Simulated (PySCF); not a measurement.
Computed with PBE-D3(BJ)/def2-TZVP // B3LYP-D3(BJ)/def2-TZVP (PySCF 2.14.0). Gas-phase values, no solvent. One relaxed conformer stands for a flexible species; it need not be the lowest. Delta-SCF ions had no search for a lower state. Excitations are Tamm–Dancoff values on a coarser integration grid. The basis has no diffuse functions, so Rydberg states are missing or too high.

Reference species (SMILES): `[SiH2]=CN=[SiH2]` (Si–C–N–Si torsion 180°) (neutral, multiplicity 1).

| Item | Value |
|---|---|
| HOMO | -4.79 eV |
| S1 excitation (TDA) | 2.65 eV |
| vertical ionisation energy (Delta-SCF) | 7.31 eV |

After one change: the HOMO falls by 0.50 eV; the S1 excitation (TDA) rises by 0.25 eV; the vertical ionisation energy (Delta-SCF) increases by 1.02 eV.

**Question.** Which change was made? The new species is one of these.
A. `[H]/N=[SiH]/[SiH]=C` (C–Si–Si–N torsion 180°)
B. `[H]/N=[SiH]\C=[SiH2]` (N–Si–C–Si torsion 180°)
C. `C1N=[SiH][SiH2]1`
D. `N=C1[SiH2][SiH2]1`

**Answer.** C, `C1N=[SiH][SiH2]1`
